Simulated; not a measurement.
Er, 68 electrons, occupied as [Xe] 4f12 6s2 (the NIST ground configuration).

All-electron calculation, scalar-relativistic Kohn-Sham, PBE, spin-unpolarised, spherical densities, point nucleus. Program: a radial shooting solver on a logarithmic mesh with Libxc functionals.

Energy parts (eV):
total: -356098.23
kinetic: 386124.21
electron-nucleus: -873998.43
Hartree: 139330.57
exchange-correlation: -7554.58

Orbitals (lengths in bohr, moments of r in powers of bohr; <r^-3> diverges for s and p1/2; r(max) is where P^2 peaks; r(90%) holds 90 % of the orbital's charge):
orbital  occ.  eigenvalue (eV)  <r^-3>   r(max)  r(90%)   <1/r>
1s          2        -57377.11       -  0.01286  0.0369   77.58
2s          2        -9639.031       -  0.07323   0.134   18.06
2p          6        -8524.537   14320  0.05956   0.125   16.67
3s          2        -2159.733       -   0.2072   0.330   6.659
3p          6        -1820.777    3086   0.2039   0.336   6.220
3d         10        -1396.830   409.5   0.1664   0.317   5.896
4s          2        -426.0093       -   0.4738   0.730   2.811
4p          6        -314.5610   695.8   0.4954   0.784   2.571
4d         10        -165.3526   77.49   0.5118   0.878   2.270
5s          2         -51.8634       -    1.113    1.81   1.057
5p          6         -26.3856   85.00    1.277    2.22  0.8718
6s          2          -3.8320       -    3.374    5.99  0.3116
4f         12          -3.1389   10.56   0.5093    1.46   1.642

The highest occupied level is 4f at -3.139 eV. The density falls to 0.001 e/bohr^3 at r = 5.10 bohr. Summed over all electrons, <r^2> = 75.08 bohr^2, which gives a Langevin (diamagnetic) susceptibility term of -59.5 x 10^-6 cm^3/mol.

The calculation behind this took 0.13 s on one thread (processor not recorded).
